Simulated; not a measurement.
`N#CCB(N)O` + NH₃ → `NCB(N)O` + `C#N`  (substitution at a C–C bond)

Program: an electronic-structure code. Geometries: PBE0-D4/def2-TZVP. ΔE: electronic, gas phase. CCSD(T)/CBS adds triple-zeta CCSD(T) − MP2 to the extrapolated MP2 energy (def2 sets, frozen cores). This one scheme is used for every species. Each species was taken in one conformer, which may not be the lowest.

```csv
species,MP2/CBS(def2) energy (Eh)
`N#CCB(N)O`,-288.52005
NH₃,-56.48866
`NCB(N)O`,-251.67705
`C#N`,-93.29871
```

**Question.** Work out ΔE.

**Answer.** ΔE = (-251.67705) + (-93.29871) − (-288.52005) − (-56.48866) = 0.03295 Eh = +20.7 kcal/mol. CCSD(T)/CBS gives +19.3 kcal/mol.

Largest T1 diagnostic among the species: 0.014.

Wall times of runs on species here: PBE0-D4/def2-TZVP relaxation (4 runs), 1.3 to 34 s each. They ran on 2 to 4 threads of AMD EPYC 7R13 or Arm Neoverse V1 (where recorded). Some shared hosts; development build.
